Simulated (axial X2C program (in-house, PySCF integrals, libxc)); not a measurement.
Levels of CnBr by electron attachment to CnBr⁺ (EOM-EA-CCSD)

Computed with an in-house all-electron X2C program for linear molecules (integrals from PySCF): two-component X2C with atomic mean-field Coulomb and Gaunt terms, Gaussian nuclei, basis Cn dyall-acv3z, Br dyall-acv3z with contracted cores.

R = 2.581 Å (near the PBE0 minimum at charge 0 of the determinant lowest at the starting distance; the state shown can have its own minimum elsewhere).

Levels of CnBr obtained by attaching an electron to CnBr⁺:

```json
{"Ω": "1/2", "binding energy (eV)": "9.946", "above lowest (cm⁻¹)": "0", "attached spinor": "44% Br pσ, 18% Cn sσ, 17% Cn pσ", "one-particle weight": "0.95"}
{"Ω": "1/2", "binding energy (eV)": "5.320", "above lowest (cm⁻¹)": "37312", "attached spinor": "67% Cn pπ, 9% Cn pσ, 7% Br dπ", "one-particle weight": "0.93"}
{"Ω": "3/2", "binding energy (eV)": "3.553", "above lowest (cm⁻¹)": "51561", "attached spinor": "83% Cn pπ, 7% Br dπ, 6% Br pπ", "one-particle weight": "0.86"}
```

This point took 44 s on 1 thread of Arm Neoverse V1, with other jobs on the host.

Reference electrons by ω block (each with its −ω partner): 1/2: 40, 3/2: 22, 5/2: 9, 7/2: 2. 18 electrons of CnBr⁺ correlated (inner shells frozen), 90 natural virtual spinors (a truncated set); levels can be off by some tenths of an eV. Roots sought by Ω: (1/2: 5, 3/2: 4, 5/2: 2, 7/2: 1); rows need 60 % one-particle weight and stop where some Ω has no more roots. Missing are any skipped roots, higher Ω and states of a further excitation; these come out far too high here and may in truth be low or lowest. T1 of the reference 0.025 (Lee–Taylor). The reference was not checked to be the lowest state of its species. Number of frozen shells: Cn 6 s, 5 p, 3 d, 2 f; Br 3 s, 2 p, 1 d.
